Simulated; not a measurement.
Results of a calculation; reference values are marked as such.
Excited configurations of the actinium ion Ac+: one electron is placed in a higher orbital outside [Rn] 7s1. The ground configuration is [Rn] 7s2. Code: a radial shooting solver on a logarithmic mesh with Libxc functionals. Model: scalar-relativistic Kohn-Sham, PBEsol, spin-polarised, spherical densities, finite nucleus; open shells are filled with parallel spins first (spin-orbit coupling, left out, can overturn this in heavy ions); Fermi nuclear charge, rms radius 5.6697 fm. Excitation = E - E(ground); binding = E(ion) - E, where the ion is the core of charge +2; n* = 2/sqrt(2 binding) in atomic units, and the quantum defect is n - n*.

outer orbital  excitation (eV)  binding (eV)     n*  quantum defect  eigenvalue (eV)  <r> (bohr)
5f                       3.109         8.634  2.511           2.489           -4.082       2.270
6f                       8.044         3.700  3.835           2.165           -2.610       8.129
7p                       3.214         8.530  2.526           4.474           -6.557       4.900
7d                       6.984         4.760  3.381           3.619           -3.626       7.585
7f                       9.231         2.512  4.654           2.346           -1.904       14.24

Estimate the row for 6d.

Answer. excitation (eV) 0.546; binding (eV) 11.197; n* 2.205; quantum defect 3.795; eigenvalue (eV) -7.907; <r> (bohr) 3.182. The Delta-SCF ionisation energy is 11.744 eV (NIST Atomic Spectra Database: 11.75 eV, semi-empirical). Self-interaction in the functional shifts the binding energies and quantum defects, so they are the method's values and not measured ones.

Timing: 8 timed runs behind this needed 0.41 to 0.49 s of wall time each (median 0.43 s), on one thread (processor not recorded).
